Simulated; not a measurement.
Results at the PBE0-D4/def2-TZVP geometry: HOMO–LUMO gap (PBE/def2-TZVPP) 3.76 eV; HOMO–LUMO gap (PBE0/def2-TZVPP) 5.84 eV; HOMO energy (PBE0/def2-TZVPP) -7.85 eV.

Each molecule was computed in one conformer, which needn't be the lowest.

Question: Which molecule gave them?
A. `[F][SnH]([Cl])[SeH]`
B. `[SnH3][I]`
C. `[OH][SnH]([F])[F]`
D. `C[NH][SnH]([F])[O]C`

Answer: A. The others give `C[NH][SnH]([F])[O]C`: 3.99, 6.40, -7.04; `[SnH3][I]`: 4.25, 6.17, -7.54; `[OH][SnH]([F])[F]`: 5.29, 8.08, -9.74.

Wall-clock times of runs on species here: PBE0-D4/def2-TZVP vibrational analysis (3 runs), 27 s to 1.9 min each. They ran on 2 to 4 threads of Arm Neoverse V1 (where recorded). Some shared hosts; development build.
